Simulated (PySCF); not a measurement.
Cl4Si, charge +1, doublet, at a GFN2-xTB geometry (a state made from the parent by changing its charge; the spin is typed, not shown lowest); HF/def2-SVP run with PySCF.

This input is right and runs as meant.

Input for PySCF:
```python
from pyscf import gto, scf

mol = gto.Mole()
mol.atom = '''
    Cl   -1.19164925   -1.22169610   -1.09532000
    Si    0.00000000    0.00000000    0.00000000
    Cl   -0.80538680    1.86034115    0.05270798
    Cl    0.15581167   -0.72287919    1.88824352
    Cl    1.84122437    0.08423415   -0.84563150
'''
mol.basis = 'def2-svp'
mol.charge = 1
mol.spin = 1
mol.verbose = 4
mol.build()

mf = scf.UHF(mol)
mf.kernel()
```

It converges to -2126.01885 Eh.

Edit:
```diff
 mf = scf.UHF(mol)
-mf.kernel()
+mf.kernel
+print('E =', mf.e_tot)
```

### Question
Predict the outcome of the edited job.

### Answer
mf.kernel was named but not called. No SCF is run; the script ends without an error and prints an energy of 0.

Edit:
```diff
 mol.basis = 'def2-svp'
-mol.charge = 1
 mol.spin = 1
```

### Question
Predict the outcome of the edited job.

### Answer
The charge was left out. The program stops before any SCF cycle: `RuntimeError: Electron number 82 and spin 1 are not consistent`.

Edit:
```diff
 mol.charge = 1
-mol.spin = 1
+mol.spin = 3
 mol.build()
```

### Question
What happens when this is run?

### Answer
The spin was typed as 3, another state of the same parity. The run doesn't converge: `SCF not converged.`.

Edit:
```diff
 mol.charge = 1
-mol.spin = 1
 mol.build()
```

### Question
Predict the outcome of the edited job.

### Answer
spin was left out for an open shell. The program stops before any SCF cycle: `RuntimeError: Electron number 81 and spin 0 are not consistent`.

Edit:
```diff
 mol.charge = 1
-mol.spin = 1
+mol.spin = 2
 mol.build()
```

### Question
Predict the outcome of the edited job.

### Answer
spin was given the multiplicity 2S+1, but PySCF reads 2S. The program stops before any SCF cycle: `RuntimeError: Electron number 81 and spin 2 are not consistent`.
